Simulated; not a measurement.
Md XLV, configuration [Kr] 4d10 4f11. All-electron calculation, scalar-relativistic Kohn-Sham, B86b exchange with PBE correlation, spin-polarised, spherical densities, finite nucleus; open shells are filled with parallel spins first (spin-orbit coupling, left out, can overturn this in heavy ions); Fermi nuclear charge, rms radius 5.89 fm (estimated from 0.836 A^(1/3) + 0.57 fm). Program: a radial shooting solver on a logarithmic mesh with Libxc functionals.

Local quantities along the radius. ELF = 1/(1 + alpha^2) is the electron localisation function; alpha = (tau - tau_W)/tau_unif compares the Pauli kinetic energy density with that of the uniform gas (summed over spins); s = |grad rho|/(2 (3 pi^2)^(1/3) rho^(4/3)) is the reduced gradient; -r V(r) is the screened charge that the Kohn-Sham potential of spin up presents (atomic units); 4 pi r^2 rho is in e/bohr. tau is taken from the large components.

| r (bohr) | ELF | alpha | s | -r V(r) | 4 pi r^2 rho |
|---|---|---|---|---|---|
| 0.0004969 | 1.000 | 0.01378 | 1.356 | 100.7 | 15.52 |
| 0.0005648 | 1.000 | 0.01451 | 1.265 | 100.7 | 18.27 |
| 0.0006419 | 1.000 | 0.01535 | 1.181 | 100.6 | 21.46 |
| 0.0007295 | 1.000 | 0.01632 | 1.106 | 100.6 | 25.14 |
| 0.0008291 | 1.000 | 0.01743 | 1.038 | 100.5 | 29.36 |
| 0.0009424 | 1.000 | 0.01874 | 0.9768 | 100.4 | 34.17 |
| 0.001071 | 1.000 | 0.02027 | 0.9226 | 100.3 | 39.64 |
| 0.001208 | 1.000 | 0.02195 | 0.8776 | 100.2 | 45.38 |
| 0.001373 | 0.999 | 0.02408 | 0.8354 | 100.1 | 52.21 |
| 0.00156 | 0.999 | 0.02665 | 0.7991 | 99.95 | 59.77 |
| 0.001773 | 0.999 | 0.02977 | 0.7682 | 99.80 | 68.05 |
| 0.002015 | 0.999 | 0.03362 | 0.7425 | 99.63 | 76.99 |
| 0.00229 | 0.999 | 0.03841 | 0.7219 | 99.43 | 86.50 |
| 0.002603 | 0.998 | 0.04446 | 0.7063 | 99.21 | 96.42 |
| 0.002958 | 0.997 | 0.05222 | 0.6954 | 98.97 | 106.5 |
| 0.003362 | 0.996 | 0.06234 | 0.6893 | 98.69 | 116.5 |
| 0.003821 | 0.994 | 0.07574 | 0.6879 | 98.38 | 126.0 |
| 0.004343 | 0.991 | 0.09382 | 0.6911 | 98.03 | 134.6 |
| 0.004936 | 0.986 | 0.1187 | 0.6988 | 97.65 | 141.8 |
| 0.005566 | 0.978 | 0.1509 | 0.7098 | 97.25 | 146.8 |
| 0.006326 | 0.962 | 0.1993 | 0.7248 | 96.77 | 150.0 |
| 0.00719 | 0.933 | 0.2688 | 0.7416 | 96.24 | 150.8 |
| 0.008171 | 0.880 | 0.3692 | 0.7571 | 95.65 | 149.0 |
| 0.009287 | 0.792 | 0.5123 | 0.7663 | 95.00 | 145.2 |
| 0.01056 | 0.666 | 0.7077 | 0.7609 | 94.28 | 140.0 |
| 0.012 | 0.525 | 0.9507 | 0.7306 | 93.49 | 134.7 |
| 0.01363 | 0.409 | 1.202 | 0.6663 | 92.61 | 130.8 |
| 0.0155 | 0.345 | 1.378 | 0.5690 | 91.65 | 130.2 |
| 0.01761 | 0.339 | 1.395 | 0.4565 | 90.60 | 134.1 |
| 0.02002 | 0.391 | 1.248 | 0.3588 | 89.46 | 143.3 |
| 0.02275 | 0.490 | 1.021 | 0.2994 | 88.23 | 157.3 |
| 0.02586 | 0.604 | 0.8098 | 0.2832 | 86.90 | 173.8 |
| 0.02916 | 0.691 | 0.6692 | 0.2999 | 85.54 | 188.7 |
| 0.03314 | 0.741 | 0.5905 | 0.3400 | 83.98 | 200.0 |
| 0.03766 | 0.744 | 0.5861 | 0.3921 | 82.30 | 203.2 |
| 0.0428 | 0.693 | 0.6657 | 0.4438 | 80.49 | 197.2 |
| 0.04865 | 0.582 | 0.8470 | 0.4761 | 78.57 | 184.1 |
| 0.05529 | 0.445 | 1.116 | 0.4611 | 76.53 | 169.7 |
| 0.06284 | 0.358 | 1.338 | 0.3815 | 74.39 | 160.9 |
| 0.07142 | 0.369 | 1.308 | 0.2729 | 72.17 | 162.6 |
| 0.08118 | 0.472 | 1.057 | 0.2072 | 69.90 | 174.3 |
| 0.09226 | 0.607 | 0.8045 | 0.2144 | 67.57 | 189.0 |
| 0.1049 | 0.692 | 0.6667 | 0.2747 | 65.18 | 196.0 |
| 0.1192 | 0.695 | 0.6618 | 0.3599 | 62.76 | 187.5 |
| 0.1355 | 0.600 | 0.8163 | 0.4395 | 60.35 | 164.6 |
| 0.1527 | 0.438 | 1.134 | 0.4602 | 58.11 | 139.2 |
| 0.1736 | 0.317 | 1.469 | 0.3686 | 55.80 | 120.7 |
| 0.1973 | 0.350 | 1.362 | 0.2236 | 53.63 | 118.0 |
| 0.2242 | 0.514 | 0.9731 | 0.1734 | 51.65 | 126.2 |
| 0.2548 | 0.669 | 0.7038 | 0.2305 | 49.84 | 132.2 |
| 0.2896 | 0.737 | 0.5976 | 0.3458 | 48.28 | 124.3 |
| 0.3292 | 0.731 | 0.6065 | 0.5046 | 47.03 | 100.5 |
| 0.3741 | 0.656 | 0.7243 | 0.7265 | 46.10 | 68.45 |
| 0.4252 | 0.497 | 1.006 | 1.061 | 45.44 | 38.81 |
| 0.4833 | 0.276 | 1.621 | 1.603 | 45.00 | 18.06 |
| 0.5493 | 0.098 | 3.042 | 2.549 | 44.74 | 6.793 |
| 0.6243 | 0.022 | 6.699 | 4.323 | 44.60 | 2.023 |
| 0.7039 | 0.004 | 16.43 | 7.607 | 44.47 | 0.5142 |
| 0.8 | 0.000 | 51.33 | 15.15 | 44.33 | 0.09033 |
| 0.9093 | 0.000 | 197.3 | 33.40 | 44.20 | 0.01152 |
| 1.033 | 0.000 | 956.2 | 82.76 | 44.12 | 0.001023 |

On this mesh the ELF has minima near r = 0.018, 0.063, 0.17 bohr, which separate the shells, and maxima near 0.038 (0.74), 0.12 (0.70), 0.29 (0.74).

Timing: the calculation behind this took 0.22 s of wall time on one thread (processor not recorded).
